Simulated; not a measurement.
The numbers below are computed, except where a source is named.
Md54+, 47 electrons, occupied as [Kr] 4d10 4f1.

Level of theory: Dirac Kohn-Sham, exchange-only PBE, spin-unpolarised, spherical densities, finite nucleus; open shells fill j = l - 1/2 first; Fermi nuclear charge, rms radius 5.89 fm (estimated from 0.836 A^(1/3) + 0.57 fm) (a radial shooting solver on a logarithmic mesh with Libxc functionals).

Energy parts (Ry):
part                    energy
total              -67454.2113
kinetic             88598.6161
electron-nucleus  -169200.9472
Hartree             14054.1217
exchange             -906.0019

Orbitals (lengths in bohr, moments of r in powers of bohr):
orbital  occ.  eigenvalue (Ry)      <r^2>       <r^4>
1s1/2       2        -10915.78  0.0001990   1.173e-07
2s1/2       2        -2277.500   0.002881  0.00001510
2p1/2       2        -2213.370   0.001934   8.320e-06
2p3/2       4        -1760.663   0.003087  0.00001878
3s1/2       2        -737.7330    0.01850   0.0005201
3p1/2       2        -708.1381    0.01640   0.0004304
3p3/2       4        -599.5824    0.02214   0.0007617
3d3/2       4        -553.7705    0.01639   0.0004664
3d5/2       6        -533.0095    0.01787   0.0005443
4s1/2       2        -324.4803    0.07650    0.008218
4p1/2       2        -310.8936    0.07427    0.007900
4p3/2       4        -276.4437    0.09315     0.01227
4d3/2       4        -255.6197    0.08645     0.01101
4d5/2       6        -249.0605    0.09151     0.01227
4f5/2       1        -224.1679    0.07368    0.008501
4f7/2       0        -222.1001    0.07567    0.008916

The highest occupied level is 4f5/2 at -3050.0 eV. The density falls to 0.001 e/bohr^3 at r = 0.81 bohr. Summed over all electrons, <r^2> = 1.996 bohr^2, which gives a Langevin (diamagnetic) susceptibility term of -1.58 x 10^-6 cm^3/mol. For comparison, the ionisation energy in NIST's Atomic Spectra Database is 3050 eV (theoretical). In exact Kohn-Sham theory the highest level is minus the ionisation energy, but local and semilocal functionals leave it too shallow, through self-interaction and a potential that decays too fast; potentials with the right tail come closer. The electron density at the nucleus is 1.326e+07 e/bohr^3.

Beside tabulated values, note that spin-unpolarised runs miss the spin-polarisation part of the exchange energy of open shells.

Time and hardware: the run behind this took 0.14 s on one thread (processor not recorded).
